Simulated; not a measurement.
Md+, 100 electrons, occupied as [Rn] 5f12 6d2 (not the ground configuration).

All-electron calculation, Dirac Kohn-Sham, BLYP, spin-unpolarised, spherical densities, point nucleus; open shells fill j = l - 1/2 first. Program: a radial shooting solver on a logarithmic mesh with Libxc functionals.

Energy parts (Ry):
total: -71718.0058
kinetic: 93780.8358
electron-nucleus: -190647.2504
Hartree: 26296.2155
exchange-correlation: -1147.8068

Orbitals (lengths in bohr, moments of r in powers of bohr; r(90%) holds 90 % of the orbital's charge):
orbital  occ.  eigenvalue (Ry)  r(90%)  small-component weight
1s1/2       2        -10750.20  0.0221                1.60e-01
2s1/2       2        -2083.158  0.0775                3.84e-02
2p1/2       2        -2013.142  0.0665                3.86e-02
2p3/2       4        -1559.544  0.0819                3.11e-02
3s1/2       2        -541.2885   0.188                1.34e-02
3p1/2       2        -509.7512   0.181                1.33e-02
3p3/2       4        -402.6793   0.209                1.11e-02
3d3/2       4        -355.2214   0.186                1.10e-02
3d5/2       6        -334.8628   0.194                1.05e-02
4s1/2       2        -145.4970   0.393                5.02e-03
4p1/2       2        -130.9666   0.393                4.91e-03
4p3/2       4        -101.7671   0.448                4.07e-03
4d3/2       4        -79.45918   0.449                3.85e-03
4d5/2       6        -74.31964   0.464                3.66e-03
4f5/2       6        -44.91985   0.456                3.31e-03
4f7/2       8        -43.48358   0.463                3.23e-03
5s1/2       2        -34.09488   0.783                1.76e-03
5p1/2       2        -28.08800   0.813                1.65e-03
5p3/2       4        -20.44477   0.929                1.33e-03
5d3/2       4        -11.81012    1.03                1.11e-03
5d5/2       6        -10.68416    1.08                1.04e-03
5f5/2       6         -1.20125    1.65                5.72e-04
5f7/2       6         -1.03658    1.72                5.41e-04
6s1/2       2         -5.21901    1.74                4.30e-04
6p1/2       2         -3.41643    1.96                3.44e-04
6p3/2       4         -2.22676    2.40                2.32e-04
6d3/2       2         -0.52293    4.42                7.61e-05
6d5/2       0         -0.47146    4.78                6.37e-05

The highest occupied level is 6d3/2 at -7.115 eV. The density falls to 0.001 e/bohr^3 at r = 4.31 bohr. Summed over all electrons, <r^2> = 67.76 bohr^2, which gives a Langevin (diamagnetic) susceptibility term of -53.7 x 10^-6 cm^3/mol.

Run time: the run behind this needed 0.26 s on one thread of Arm Neoverse V1. The host was shared, so the time is rough.
